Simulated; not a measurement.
Results of a calculation; reference values are marked as such.
All-electron atom: No V in [Rn] 5f12.

Code: a radial shooting solver on a logarithmic mesh with Libxc functionals. Model: Dirac Kohn-Sham, BLYP, spin-unpolarised, spherical densities, point nucleus; open shells fill j = l - 1/2 first.

Energy parts (Ry):
total: -73620.5487
kinetic: 97078.1337
electron-nucleus: -196206.4057
Hartree: 26675.6788
exchange-correlation: -1167.9556

Orbitals (lengths in bohr, moments of r in powers of bohr; r(max) is where P^2 peaks):
1s1/2: occ. 2; eigenvalue (Ry) -11029.22; r(max) 0.006594; <r^4> 1.095e-07; <r> 0.01157
2s1/2: occ. 2; eigenvalue (Ry) -2148.272; r(max) 0.04101; <r^4> 0.00001404; <r> 0.04770
2p1/2: occ. 2; eigenvalue (Ry) -2076.603; r(max) 0.02829; <r^4> 7.766e-06; <r> 0.03802
2p3/2: occ. 4; eigenvalue (Ry) -1598.774; r(max) 0.03864; <r^4> 0.00001798; <r> 0.04974
3s1/2: occ. 2; eigenvalue (Ry) -561.7868; r(max) 0.1167; <r^4> 0.0005001; <r> 0.1251
3p1/2: occ. 2; eigenvalue (Ry) -529.5489; r(max) 0.1073; <r^4> 0.0004165; <r> 0.1168
3p3/2: occ. 4; eigenvalue (Ry) -416.4813; r(max) 0.1276; <r^4> 0.0007650; <r> 0.1377
3d3/2: occ. 4; eigenvalue (Ry) -368.2648; r(max) 0.09730; <r^4> 0.0004709; <r> 0.1180
3d5/2: occ. 6; eigenvalue (Ry) -346.9499; r(max) 0.1025; <r^4> 0.0005551; <r> 0.1240
4s1/2: occ. 2; eigenvalue (Ry) -153.7732; r(max) 0.2587; <r^4> 0.009673; <r> 0.2695
4p1/2: occ. 2; eigenvalue (Ry) -138.8900; r(max) 0.2539; <r^4> 0.009615; <r> 0.2665
4p3/2: occ. 4; eigenvalue (Ry) -107.9188; r(max) 0.2920; <r^4> 0.01642; <r> 0.3060
4d3/2: occ. 4; eigenvalue (Ry) -85.17473; r(max) 0.2784; <r^4> 0.01623; <r> 0.2992
4d5/2: occ. 6; eigenvalue (Ry) -79.75892; r(max) 0.2888; <r^4> 0.01864; <r> 0.3103
4f5/2: occ. 6; eigenvalue (Ry) -49.78636; r(max) 0.2400; <r^4> 0.01690; <r> 0.2921
4f7/2: occ. 8; eigenvalue (Ry) -48.26393; r(max) 0.2444; <r^4> 0.01803; <r> 0.2974
5s1/2: occ. 2; eigenvalue (Ry) -38.32292; r(max) 0.5239; <r^4> 0.1541; <r> 0.5450
5p1/2: occ. 2; eigenvalue (Ry) -32.13359; r(max) 0.5340; <r^4> 0.1768; <r> 0.5605
5p3/2: occ. 4; eigenvalue (Ry) -23.95050; r(max) 0.6091; <r^4> 0.3059; <r> 0.6428
5d3/2: occ. 4; eigenvalue (Ry) -15.07476; r(max) 0.6415; <r^4> 0.4574; <r> 0.6981
5d5/2: occ. 6; eigenvalue (Ry) -13.87125; r(max) 0.6646; <r^4> 0.5350; <r> 0.7256
6s1/2: occ. 2; eigenvalue (Ry) -8.07930; r(max) 1.087; <r^4> 3.433; <r> 1.180
6p1/2: occ. 2; eigenvalue (Ry) -6.16301; r(max) 1.169; <r^4> 5.168; <r> 1.295
6p3/2: occ. 4; eigenvalue (Ry) -4.77667; r(max) 1.373; <r^4> 10.13; <r> 1.533
5f5/2: occ. 6; eigenvalue (Ry) -4.01175; r(max) 0.7694; <r^4> 2.346; <r> 0.9651
5f7/2: occ. 6; eigenvalue (Ry) -3.82177; r(max) 0.7853; <r^4> 2.652; <r> 0.9919

The highest occupied level is 5f7/2 at -51.998 eV. Summed over all electrons, <r^2> = 43.75 bohr^2, which gives a Langevin (diamagnetic) susceptibility term of -34.7 x 10^-6 cm^3/mol. The density falls to 0.001 e/bohr^3 at r = 3.13 bohr. For comparison, the ionisation energy in NIST's Atomic Spectra Database is 60 eV (theoretical). In exact Kohn-Sham theory the highest level is minus the ionisation energy, but local and semilocal functionals leave it too shallow, through self-interaction and a potential that decays too fast; potentials with the right tail come closer.

Beside tabulated values, note that spin-unpolarised runs miss the spin-polarisation part of the exchange energy of open shells.

Timing: the run behind this took 0.29 s of wall time on one thread (processor not recorded).
